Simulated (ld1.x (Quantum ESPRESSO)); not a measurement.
# Pseudopotential generation for antimony: PAW, LDA (PZ), fully relativistic.

ld1.x (Quantum ESPRESSO) 7.5 input, shortened:

```
&input
   title='Sb', zed=51., rel=2, dft='PZ', iswitch=3,
   config='[Kr] 4d10 5s2 5p2.5 5d-2', rel_dist='average'
 /
 &inputp
   pseudotype=3, lpaw=.true., tm=.true., lloc=-1, rcloc=1.80,
   nlcc=.true., new_core_ps=.true., rcore=1.35,
   which_augfun='BG', rmatch_augfun=0.90
 /
6
5S  1  0   2.00   0.00  1.05  1.40  0.0
5S  1  0   0.00  -0.10  1.05  1.40  0.0
5P  2  1   2.50   0.00  1.40  1.70  0.0
5P  2  1   0.00   3.30  1.40  1.70  0.0
5D  3  2  -2.00   0.05  1.45  1.95  0.0
5D  3  2  -2.00   2.30  1.45  1.95  0.0
 &test
   configts(1)='5s2 5p2.5'
 /
```

Open shells are filled in proportion to 2j + 1 (rel_dist='average').

All-electron outer shells of the reference configuration (LDA (PZ), scalar-relativistic, ld1.x):

```
shell  level (eV)  outermost node (bohr)  outermost maximum (bohr)
   4d      -37.63                   0.38                      0.84
   5s      -16.87                   0.95                      1.88
   5p       -8.48                   1.04                      2.29
```

**Question.** Does this generation succeed?

**Answer.** No. ld1.x (Quantum ESPRESSO) 7.5 stopped with "new_paw_hamiltonian: negative rho": the spherical valence density built from the smooth waves and the augmentation charge turned negative at some radius.

Run time: the run behind this lasted 1.5 s of wall time on one thread (processor not recorded).
